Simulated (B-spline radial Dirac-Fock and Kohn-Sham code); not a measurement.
**Magnetic form factor of the 4f shell of Ac³⁷⁺**

System: Ac³⁷⁺ in the configuration [Kr] 4d10 4f6.

The run's input, task.json:

```json
{"items": [{
  "Z": 89,
  "q": 37,
  "cfg": [[1, 0, 2], [2, 0, 2], [2, 1, 6], [3, 0, 2], [3, 1, 6], [3, 2, 10], [4, 0, 2], [4, 1, 6], [4, 2, 10], [4, 3, 6]],
  "A": 227,
  "rrms": 5.6697,
  "do": ["scatter"],
  "s": [0.0, 0.06, 0.07, 0.09, 0.1, 0.12, 0.15, 0.18, 0.21, 0.26, 0.31, 0.37, 0.45, 0.54, 0.64, 0.77, 0.93, 1.12, 1.34, 1.61, 1.93, 2.32, 2.78],
  "pz": [0, 0.1, 0.13, 0.18, 0.24, 0.33, 0.44, 0.59, 0.79, 1.1, 1.4, 1.9, 2.6, 3.5, 4.6, 6.2, 8.4, 11.0, 15.0, 20.0, 27.0],
  "hv_scatter": [8047.8, 10000, 20000, 30000, 100000, 200000, 500000, 1000000]
}]}
```

Command: `python xray_run.py task.json out`

Level of theory: Dirac-Fock orbitals of the configuration average with a finite nucleus; a radial B-spline solver. ⟨j_K⟩ is the integral of the 4f radial density with the spherical Bessel function j_K(4πsr), s = sin θ/λ.

| s (Å⁻¹) | ⟨j0⟩ | ⟨j2⟩ | ⟨j4⟩ | ⟨j6⟩ |
| --- | --- | --- | --- | --- |
| 0 | 1.0000 | 0.0000 | 0.0000 | 0.0000 |
| 0.06 | 0.9967 | 0.0013 | 0.0000 | 0.0000 |
| 0.07 | 0.9955 | 0.0018 | 0.0000 | 0.0000 |
| 0.09 | 0.9926 | 0.0030 | 0.0000 | 0.0000 |
| 0.1 | 0.9909 | 0.0036 | 0.0000 | 0.0000 |
| 0.12 | 0.9869 | 0.0052 | 0.0000 | 0.0000 |
| 0.15 | 0.9796 | 0.0081 | 0.0000 | 0.0000 |
| 0.18 | 0.9707 | 0.0116 | 0.0001 | 0.0000 |
| 0.21 | 0.9603 | 0.0157 | 0.0001 | 0.0000 |
| 0.26 | 0.9398 | 0.0238 | 0.0002 | 0.0000 |
| 0.31 | 0.9155 | 0.0332 | 0.0005 | 0.0000 |
| 0.37 | 0.8817 | 0.0461 | 0.0009 | 0.0000 |
| 0.45 | 0.8299 | 0.0654 | 0.0019 | 0.0000 |
| 0.54 | 0.7642 | 0.0892 | 0.0037 | 0.0001 |
| 0.64 | 0.6847 | 0.1165 | 0.0068 | 0.0003 |
| 0.77 | 0.5763 | 0.1509 | 0.0129 | 0.0007 |
| 0.93 | 0.4440 | 0.1873 | 0.0236 | 0.0019 |
| 1.12 | 0.3011 | 0.2169 | 0.0403 | 0.0046 |
| 1.34 | 0.1671 | 0.2299 | 0.0624 | 0.0101 |

Radial moments of the shell: ⟨r²⟩ = 0.1245, ⟨r⁴⟩ = 0.02499, ⟨r⁶⟩ = 0.007415 in powers of bohr.

Values without a named source are computed, but for edge energies of neutral atoms, which are taken from tables.
